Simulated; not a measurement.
```yaml
crystal:
  periodic: [false, false, false]
  atoms:
    - {symbol: Tb, position_ang: [0.250585, 0.919967, 0.517305]}
    - {symbol: S, position_ang: [2.710057, 0.314991, 0.777532]}
    - {symbol: C, position_ang: [2.262718, -0.681869, -0.696320]}
    - {symbol: H, position_ang: [1.173229, -0.667559, -0.978502]}
    - {symbol: H, position_ang: [2.477396, -1.747397, -0.526758]}
    - {symbol: H, position_ang: [2.812351, -0.336178, -1.583312]}
    - {symbol: Xx, position_ang: [-0.220363, 2.973704, -0.879782]}
    - {symbol: C, position_ang: [-1.993159, 2.506424, -0.770152]}
    - {symbol: H, position_ang: [-2.181808, 1.598972, -0.150335]}
    - {symbol: H, position_ang: [-2.393452, 2.286643, -1.769781]}
    - {symbol: H, position_ang: [-2.571598, 3.326442, -0.321313]}
    - {symbol: S, position_ang: [-1.495935, -0.954491, 0.543690]}
    - {symbol: C, position_ang: [-0.377845, -2.185061, 1.333862]}
    - {symbol: H, position_ang: [0.613530, -1.765637, 1.588054]}
    - {symbol: H, position_ang: [-0.226533, -3.036341, 0.653837]}
    - {symbol: H, position_ang: [-0.839173, -2.552601, 2.261976]}
basis:
  gaussian: {orbitals: def2-SVP}
magnetization: {spin_polarized: true, initial_magnetization: 6}
hamiltonian: {xc: {name: BLYP}, dispersion: d3bjatm}
```

```sh
$ dft run in.yaml --threads 4 --pin off --events-out ev --progress --plain --max-ram 6963MiB
```

Predict how the program answers.

The input was rejected before any iteration. An element symbol is wrong.
```
Error: YAML parse error: error: line 10 column 16: `Xx` is not an element symbol (H … Og, case-exact)
 8 |     - {symbol: H, position_ang: [2.477396, -1.747397, -0.526758]}
 9 |     - {symbol: H, position_ang: [2.812351, -0.336178, -1.583312]}
10 |     - {symbol: Xx, position_ang: [-0.220363, 2.973704, -0.879782]}
11 |     - {symbol: C, position_ang: [-1.993159, 2.506424, -0.770152]}
12 |     - {symbol: H, position_ang: [-2.181808, 1.598972, -0.150335]}
```

Cost: the run behind this (16 atoms in its input) lasted 0.05 s of wall time on 4 threads of Intel Xeon 6975P-C. The host was shared, and the program was a development build.
